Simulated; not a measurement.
`[NH2][Zn][N]([SiH3])[SiH3]` + H₂ → `[SiH3][N]([SiH3])[ZnH]` + NH₃ at 600 K and 1 bar (hydrogenolysis of a Zn–N bond).

Program: an electronic-structure code. Geometries: PBE0-D4/def2-TZVP. ΔE: electronic, gas phase. CBS: MP2 limit from def2 TZ/QZ plus the TZ coupled-cluster correction, frozen cores. This one scheme is used for every species. Scalar relativity is left out up to krypton. Each species was taken in one conformer, which may not be the lowest.

```json
{"species": "`[NH2][Zn][N]([SiH3])[SiH3]`", "CCSD(T)/CBS energy (Eh)": "-2470.82045", "H − E (kJ/mol)": "296.6", "S (J/(mol·K))": "549.4"}
{"species": "H₂", "CCSD(T)/CBS energy (Eh)": "-1.17544", "H − E (kJ/mol)": "43.9", "S (J/(mol·K))": "150.8"}
{"species": "`[SiH3][N]([SiH3])[ZnH]`", "CCSD(T)/CBS energy (Eh)": "-2415.49005", "H − E (kJ/mol)": "233.6", "S (J/(mol·K))": "475.4"}
{"species": "NH₃", "CCSD(T)/CBS energy (Eh)": "-56.50880", "H − E (kJ/mol)": "112.4", "S (J/(mol·K))": "219.5"}
```

H − E and S are ideal-gas, rigid-rotor, harmonic terms from PBE0-D4/def2-TZVP, for one conformer and one mirror image of each species. For small species the MP2-based limit differs from directly extrapolated CCSD(T) by up to some mEh (0.8 for H₂); such offsets cancel only in part. 1 Eh = 2625.50 kJ/mol, R = 8.31446 J/(mol·K).

Problem. By hand: ΔE, ΔH, ΔS and ΔG.

Solution. ΔE = (-2415.49005) + (-56.50880) − (-2470.82045) − (-1.17544) = -0.00296 Eh = -7.8 kJ/mol. Δ(H − E) = 233.6 + 112.4 − 296.6 − 43.9 = 5.5, so ΔH = -2.3 kJ/mol. ΔS = 475.4 + 219.5 − 549.4 − 150.8 = -5.3 J/(mol·K). ΔG = -2.3 − 600 × (-5.3)/1000 = 0.9 kJ/mol.

Problem. By hand: the equilibrium constant, and the temperature at which ΔG would vanish if ΔH and ΔS stayed fixed.

Solution. log₁₀ K = −ΔG/(RT ln 10) = -0.1. ΔG = 0 at ΔH/ΔS = 434 K, though so small a ΔH makes that figure unsure.

TΔS isn't small against ΔH here. The sign of ΔG lies within the doubt. A doubt of 5 kJ/mol in ΔE shifts log₁₀ K by 0.4 here. Other conformers and mirror images would add mixing entropy, several J/(mol·K) or more a flexible species. Modes under 60 cm⁻¹, often nearly free rotors, make the harmonic entropy too high. These are equilibria of isolated gas molecules and say nothing of rates. Largest T1 diagnostic: 0.015 (customary marks: 0.02 for closed shells, 0.045 for open ones).

Wall times of runs on species here (2 to 13 atoms): PBE0-D4/def2-TZVP relaxation (4 runs), 0.15 s to 2.7 min each; PBE0-D4/def2-TZVP vibrational analysis (4 runs), 0.15 s to 5.3 min each. They ran on 2 to 4 threads of various AMD EPYC and Arm Neoverse processors (where recorded). Some hosts were shared, and the program was a development build.
